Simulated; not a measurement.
Mulliken charges of `Cl[SiH]1CN1` from r2SCAN/def2-TZVPP (PBE0-D4/def2-TZVP geometry).

```tsv
atom	x (Å)	y (Å)	z (Å)	charge (e)
Cl1	-2.272	1.056	-0.417	-0.247
Si2	-0.304	0.566	-0.676	0.554
C3	0.629	-0.046	0.762	-0.154
N4	0.270	-0.992	-0.355	-0.387
H5	0.203	1.287	-1.854	-0.065
H6	1.698	0.075	0.921	0.073
H7	0.068	-0.151	1.691	0.079
H8	-0.200	-1.853	-0.127	0.147
```

By hand: the dipole of these point charges (1 e Å = 4.8032 D).

Σ q r = (0.278, 0.081, 0.051) e Å, of length 0.294 e Å = 1.41 D.

How does the dipole of the full density compare? (Estimate.)

Computed: (0.043, -0.062, 0.090) e Å, 0.56 D; the point charges give 2.52 times that, at 71° from its direction.

Point charges leave out the atoms' own dipoles, such as those of lone pairs, and Mulliken's split depends on the basis, so the two needn't agree.

Wall times of runs on this molecule (8 atoms): PBE0-D4/def2-TZVPP single point, 3.6 s; PBE0-D4/def2-TZVP vibrational analysis, 2.3 min. They ran on 2 threads of Intel Xeon Platinum 8259CL. The hosts were shared, so the times are rough. The program was a development build.
